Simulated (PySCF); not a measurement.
C2H8GeO (SMILES [CH3][GeH]([CH3])[OH]), singlet, at a GFN2-xTB geometry; BHANDHLYP/6-31G run with PySCF.

A correct input:

Here is a job for PySCF.
```python
from pyscf import gto, scf, dft

mol = gto.Mole()
mol.atom = '''
    Ge    0.01770212   -0.13770709    0.24265942
    C     1.59133029   -0.49101555   -0.91230913
    C    -1.70253583   -0.49921838   -0.67667500
    O     0.05055986    1.53999850    0.76037270
    H     0.11545684   -0.81406125    1.58560121
    H     1.49709340    0.04253717   -1.85565602
    H     2.50370716   -0.16103191   -0.42392034
    H     1.68451556   -1.54908347   -1.13174197
    H    -2.53772611   -0.17358678   -0.06327005
    H    -1.74618449    0.03446032   -1.62364083
    H    -1.82076323   -1.55781279   -0.88098396
    H     0.00018725    2.20662110    0.07943379
'''
mol.basis = '6-31g'
mol.verbose = 3
mol.build()

mf = dft.RKS(mol)
mf.xc = 'bhandhlyp'
mf.kernel()
```

It converges to -2232.77429 Eh.

Edit:
```diff
 mf = dft.RKS(mol)
-mf.xc = 'bhandhlyp'
+mf.xc = '0.5*HF + B88, LYP'
 mf.kernel()
```

### Question
What does the program do after this edit?

### Answer
The exchange weights add up to more than one. The run ends without an error, but with the wrong result: -2282.71229 Eh against -2232.77429 Eh for the correct input (-49.94 Eh). Signs: functional in use 0.5*HF + B88, LYP in place of bhandhlyp.

Edit:
```diff
 mf = dft.RKS(mol)
-mf.xc = 'bhandhlyp'
+mf.xc = '0.5*HF + 0.5*B88 + LYP'
 mf.kernel()
```

### Question
What does the program do after this edit?

### Answer
The text has no comma between exchange and correlation. The run stops with an error: `KeyError: "LibXCFunctional: name 'LYP' not found."`.
